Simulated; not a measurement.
The numbers below are computed, except where a source is named.
Species: Yb+. Configuration: [Xe] 4f14 6s1.

Code: a radial shooting solver on a logarithmic mesh with Libxc functionals. Model: scalar-relativistic Kohn-Sham, PBE, spin-polarised, spherical densities, finite nucleus; open shells are filled with parallel spins first (spin-orbit coupling, left out, can overturn this in heavy ions); Fermi nuclear charge, rms radius 5.3108 fm.

Energy parts (Ry):
| part | energy |
|---|---|
| total | -28115.8173 |
| kinetic | 30631.7084 |
| electron-nucleus | -69170.2664 |
| Hartree | 11007.9713 |
| exchange-correlation | -585.2305 |

Orbitals (lengths in bohr, moments of r in powers of bohr):
\begin{tabular}{lrrrr}
orbital & occ. & eigenvalue (Ry) & <r> & <r^4> \\ \hline
1s up & 1 & -4500.605 & 0.01966 & 7.557e-07 \\
1s down & 1 & -4500.604 & 0.01966 & 7.557e-07 \\
2s up & 1 & -762.9603 & 0.08334 & 0.0001162 \\
2s down & 1 & -762.9599 & 0.08334 & 0.0001162 \\
2p up & 3 & -672.5891 & 0.07415 & 0.00008918 \\
2p down & 3 & -672.5887 & 0.07415 & 0.00008918 \\
3s down & 1 & -172.3496 & 0.2167 & 0.004343 \\
3s up & 1 & -172.3493 & 0.2167 & 0.004343 \\
3p down & 3 & -145.0970 & 0.2162 & 0.004611 \\
3p up & 3 & -145.0967 & 0.2162 & 0.004611 \\
3d down & 5 & -111.8904 & 0.1961 & 0.003595 \\
3d up & 5 & -111.8902 & 0.1961 & 0.003595 \\
4s down & 1 & -34.29886 & 0.4879 & 0.1052 \\
4s up & 1 & -34.29812 & 0.4879 & 0.1052 \\
4p down & 3 & -25.35238 & 0.5183 & 0.1401 \\
4p up & 3 & -25.35179 & 0.5183 & 0.1401 \\
4d down & 5 & -13.56940 & 0.5601 & 0.2176 \\
4d up & 5 & -13.56915 & 0.5601 & 0.2176 \\
5s up & 1 & -4.53596 & 1.209 & 4.100 \\
5s down & 1 & -4.53097 & 1.208 & 4.068 \\
5p up & 3 & -2.51800 & 1.450 & 9.286 \\
5p down & 3 & -2.50733 & 1.444 & 9.062 \\
4f up & 7 & -0.71513 & 0.7889 & 2.979 \\
4f down & 7 & -0.71275 & 0.7832 & 2.680 \\
6s up & 1 & -0.70744 & 3.526 & 298.1 \\
6s down & 0 & -0.64076 & 3.463 & 277.6 \\
5d up & 0 & -0.49389 & 2.829 & 193.6 \\
5d down & 0 & -0.44617 & 2.701 & 159.3 \\
6p up & 0 & -0.42752 & 4.625 & 886.2 \\
\end{tabular}

The highest occupied level is 6s up at -9.625 eV. The density falls to 0.001 e/bohr^3 at r = 4.32 bohr. Summed over all electrons, <r^2> = 50.66 bohr^2, which gives a Langevin (diamagnetic) susceptibility term of -40.1 x 10^-6 cm^3/mol. The electron density at the nucleus is 1.085e+06 e/bohr^3 (large components only). For comparison, the ionisation energy in NIST's Atomic Spectra Database is 12.179 eV (measured). In exact Kohn-Sham theory the highest level is minus the ionisation energy, but local and semilocal functionals leave it too shallow, through self-interaction and a potential that decays too fast; potentials with the right tail come closer. Spin moment in Bohr magnetons: 1.

The calculation behind this needed 0.25 s (wall time) on one thread (processor not recorded).
